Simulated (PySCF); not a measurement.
## Spinor energies of At(49+) (astatine, charge +49)

Start: [Kr]. Calculated with PySCF 2.14 in an uncontracted even-tempered set (18 s from 3 bohr⁻², ratio 2.6; 16 p from 3.9 bohr⁻², ratio 2.6; 11 d from 3.9 bohr⁻², ratio 2.6; 5 f from 4.1 bohr⁻², ratio 2.8): generalised Hartree-Fock with the X2C-1e Hamiltonian and a Gaussian nucleus; spin-orbit coupling (SO) screened by Boettger's factors.

```csv
spinor shell,electrons,"ε, screened SO (eV)",weight of nominal j (screened SO),"rms radius, screened SO (bohr)"
1s1/2,2,-98796.6,1.000,0.0172
2s1/2,2,-20154.5,1.000,0.0694
2p1/2,2,-19459.2,1.000,0.0585
2p3/2,4,-16850.4,1.000,0.0671
3s1/2,2,-6817.9,1.000,0.175
3p1/2,2,-6510.8,1.000,0.166
3p3/2,4,-5893.7,1.000,0.182
3d3/2,4,-5409.3,1.000,0.159
4s1/2,2,-3183.5,1.000,0.354
4p1/2,2,-3040.2,1.000,0.350
4p3/2,4,-2840.3,1.000,0.373
```

Task: Where does 3d5/2 lie, and what is the 3d spin-orbit splitting (screened SO)?

Result: At -5279.2 eV, 130.08 eV above 3d3/2.

```json
{"quantity": "E (hartree)", "screened SO": "-21177.95936"}
{"quantity": "M_J", "screened SO": "0"}
{"quantity": "⟨J²⟩", "screened SO": "0.000"}
{"quantity": "⟨L²⟩", "screened SO": "0.148"}
{"quantity": "⟨S²⟩", "screened SO": "0.148"}
```

Breit and QED terms are absent; they matter most for the inner s and p1/2 levels.

Densities and radii are taken from the X2C orbitals without a picture-change correction, which distorts them close to the nucleus.

Time and hardware: the PySCF run behind this took 19 s (wall time) on one thread of Arm Neoverse V1. The host was shared with other jobs, which can slow a run. Work shared with other runs, such as the integrals, isn't counted.
